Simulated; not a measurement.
Program: an electronic-structure code.

The input (input.yaml):

```yaml
crystal:
  periodic: [false, false, false]
  atoms:
    - { symbol: F, position_ang: [-0.447433, -2.603703, 0.639949] }
    - { symbol: Al, position_ang: [-0.206023, -1.023665, 0.228879] }
    - { symbol: C, position_ang: [0.327375, 0.76653, -0.040846] }
    - { symbol: O, position_ang: [-0.883435, 0.204444, -0.743002] }
    - { symbol: H, position_ang: [1.126916, 1.068295, -0.734848] }
    - { symbol: H, position_ang: [0.08261, 1.588098, 0.649867] }
basis:
  gaussian: { orbitals: def2-SVP }
hamiltonian:
  xc: b3lyp
neb:
  order_check: false
  images: 5
  f_tol: 0.05
  max_iterations: 8
  final_atoms:
    - { symbol: F, position_ang: [-0.36687412, -1.99561374, 0.72321323] }
    - { symbol: Al, position_ang: [-0.26499356, -0.33013572, 0.72430825] }
    - { symbol: C, position_ang: [0.66241406, 0.47732915, -0.77817078] }
    - { symbol: O, position_ang: [-0.5689873, 0.44360933, -1.04334506] }
    - { symbol: H, position_ang: [1.33733247, 0.89682288, -1.55767481] }
    - { symbol: H, position_ang: [-0.79888155, 0.50798711, 1.93166817] }
  initial_path:
    images:
      - { positions_ang: [[-0.447433, -2.603703, 0.639949], [-0.206023, -1.023665, 0.228879], [0.327375, 0.76653, -0.040846], [-0.883435, 0.204444, -0.743002], [1.126916, 1.068295, -0.734848], [0.08261, 1.588098, 0.649867]] }
      - { positions_ang: [[-0.44164907, -2.45375973, 0.75592319], [-0.22162756, -0.92933452, 0.20934343], [0.32632958, 0.83814333, -0.14805203], [-0.8462924, 0.18679275, -0.87662833], [1.13604669, 1.10023341, -0.83458906], [0.04720276, 1.25792376, 0.8940018]] }
      - { positions_ang: [[-0.43586514, -2.30381645, 0.87189738], [-0.23723211, -0.83500404, 0.18980787], [0.32528417, 0.90975665, -0.25525806], [-0.80914981, 0.1691415, -1.01025466], [1.14517738, 1.13217181, -0.93433012], [0.01179552, 0.92774952, 1.13813659]] }
      - { positions_ang: [[-0.43008121, -2.15387318, 0.98787157], [-0.25283667, -0.74067356, 0.1702723], [0.32423875, 0.98136998, -0.36246409], [-0.77200721, 0.15149025, -1.14388099], [1.15430806, 1.16411022, -1.03407118], [-0.02361173, 0.59757529, 1.38227139]] }
      - { positions_ang: [[-0.40901218, -2.10112003, 0.89965212], [-0.25688896, -0.60382761, 0.35495095], [0.43696385, 0.81335637, -0.50103299], [-0.70433391, 0.24886328, -1.11036901], [1.2153162, 1.07501444, -1.20860572], [-0.282035, 0.56771256, 1.56540365]] }
      - { positions_ang: [[-0.38794315, -2.04836689, 0.81143268], [-0.26094126, -0.46698167, 0.5396296], [0.54968895, 0.64534276, -0.63960188], [-0.6366606, 0.3462363, -1.07685703], [1.27632433, 0.98591866, -1.38314026], [-0.54045827, 0.53784984, 1.74853591]] }
      - { positions_ang: [[-0.36687412, -1.99561374, 0.72321323], [-0.26499356, -0.33013572, 0.72430825], [0.66241406, 0.47732915, -0.77817078], [-0.5689873, 0.44360933, -1.04334506], [1.33733247, 0.89682288, -1.55767481], [-0.79888155, 0.50798711, 1.93166817]] }
  n_images: 5
```

Run as:

```bash
$ dft run input.yaml --threads 1 --pin off --max-ram 2048MiB --backend cpu --events-out ev --progress --plain --runs-dir out
```

Task: What does the program answer?

Result: The program refused the input.

```
Error: YAML parse error: error: line 35 column 3: unknown field `n_images`, expected one of images, spring, climbing, order_check, relax_end_points, f_tol, exx_force_gate, max_iterations, max_displacement, density_extrapolation, optimiser, initial_path, freeze_fraction, magnetization_jump, magnetization_bend, levels_near_fermi, parallel_images, constraints, final_atoms
  --> <input>:35:3
   |
33 |       - { positions_ang: [[-0.38794315, -2.04836689, 0.81143268], […
34 |       - { positions_ang: [[-0.36687412, -1.99561374, 0.72321323], […
35 |   n_images: 5
   |   ^ unknown field `n_images`, expected one of images, spring, climbing, order_check, relax_end_points, f_tol, exx_force_gate, max_iterations, max_displacement, density_extrapolation, optimiser, initial_path, freeze_fraction, magnetization_jump, magnetization_bend, levels_near_fermi, parallel_images, constraints, final_atoms
```

Time and hardware: the B3LYP/def2-SVP path search behind this (6 atoms in its input) lasted 0.02 s of wall time on one thread of Arm Neoverse V1. The host was shared, so the time is rough. The program was a development build.
